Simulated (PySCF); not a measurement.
C2H5FO2Si, SMILES FC1([SiH3])OCO1.

The structure is a stationary point at B3LYP-D3(BJ)/def2-SVP. The structure was generated by enumeration, and PubChem lists no compound with its InChIKey, so it may never have been made.

Vertical ionisation energy (IE) and electron affinity (EA) in eV. Rows of orbital energies are one-electron estimates. Where ΔSCF, EOM or ADC give a negative EA the extra electron is unbound and the value depends on the basis.

```csv
level,IE,EA
"−ε(HOMO), −ε(LUMO), r2SCAN/def2-TZVP (PySCF)",6.86,0.30
"−ε(HOMO), −ε(LUMO), PBE/def2-TZVP (PySCF)",6.57,0.66
```
